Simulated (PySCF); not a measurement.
A side-by-side comparison of computed properties.

First species: W(NMe)2F2, C₂H₆F₂N₂W (singlet state).
Bonds: W1–N2, W1–N7, W1–F12, W1–F13, N2–C3, N7–C8. Hydrogens: H4, H5, H6 on C3; H9, H10, H11 on C8.

Second species: HfCpF3, C5H5F3Hf (singlet state).
SMILES: `[F][Hf+]1234([F])([F])<-[cH]5[cH]->1[cH]->2[cH-]->3[cH]->45`

Levels: PBE0/def2-SVPD for HOMO energy, LUMO energy, HOMO–LUMO gap and static isotropic polarisability; TDDFT PBE0/def2-SVPD for lowest singlet excitation; TDA PBE0/def2-SVPD for lowest triplet excitation (Tamm–Dancoff); ΔSCF PBE0/def2-SVPD for vertical ionisation energy. Geometries: PBE0-D3(BJ)/def2-SVP. Each structure is a single optimised conformer of the isolated species (atoms past krypton carry core potentials, spin–orbit coupling is left out). Electronic properties by PySCF.

Task: Which has the higher S1 energy?

Result: The second: 5.80 eV against 4.71 eV, a difference of 1.09 eV.

Task: Which has the higher HOMO energy?

Result: The first: -7.38 eV against -8.01 eV, a difference of 0.63 eV.

Task: Which of the two has the higher static isotropic polarisability, and by how much?

Result: The first: 84.6 au against 83.6 au, a difference of 1.0 au.

Task: Which has the higher HOMO–LUMO gap?

Result: The second: 7.18 eV against 6.19 eV, a difference of 0.99 eV.

Task: Which of the two has the higher vertical ionisation energy, and by how much?

Result: The second: 9.88 eV against 9.15 eV, a difference of 0.73 eV.

Task: Which has the higher LUMO energy?

Result: The second: -0.83 eV against -1.19 eV, a difference of 0.36 eV.

Task: Which has the higher T1 energy?

Result: The second: 5.05 eV against 4.00 eV, a difference of 1.05 eV.

On the first: No computed singlet falls in the visible range (750 to 380 nm, 1.65 to 3.26 eV); S1 lies 1.45 eV above its blue end. The principal polarisabilities are 63.7, 85.4 and 104.8 au; their mean is the isotropic value. Atoms past krypton carry effective core potentials; spin–orbit coupling is left out.

On the second: The 10 singlets span 5.80 to 7.63 eV, and their oscillator strengths add up to 0.26. S1 lies 1.38 eV below the HOMO–LUMO gap. Atoms past krypton carry effective core potentials; spin–orbit coupling is left out.

Timing: of two timed runs behind this (TDDFT PBE0/def2-SVPD; inputs of 13 to 14 atoms), the shorter needed 2.9 min of wall time and the longer 3.2 min, on one thread of Arm Neoverse V1. The hosts were shared with other jobs.
